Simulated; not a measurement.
Reactions of C$_{2}$H$_{4}$ClN (`N=CCCl`).

Program: an electronic-structure code. Geometries: PBE0-D4/def2-TZVP. ΔE: electronic, gas phase. CBS: MP2 limit from def2 TZ/QZ plus the TZ coupled-cluster correction, frozen cores. This one scheme is used for every species. Elements past krypton have def2 core potentials. For Sn, Te outer-core shells are correlated without core-valence functions, which leaves a few kJ/mol of doubt a bond. One conformer a species, not always the lowest.

(1) Order these by ΔE at CCSD(T)/CBS, lowest first. (Best estimate.)
A. `N=CCCl` + H–F → `FCCl` + `C=N`
B. `N=CCCl` + H₂Te → `ClC[TeH]` + `C=N`
C. `N=CCCl` + `[SH][SnH3]` → `N=C[S][SnH3]` + `CCl`

Largest T1 diagnostic: 0.015, for `N=C[S][SnH3]`.

Results:

(1) C (+3.8 kJ/mol), B (+27.5 kJ/mol), A (+72.2 kJ/mol).

Wall times of runs on species here: PBE0-D4/def2-TZVP vibrational analysis (8 runs), 1.2 to 96 s each. They ran on 2 to 4 threads of Arm Neoverse V1 or Arm Neoverse V2 (where recorded). Some shared hosts; development build.
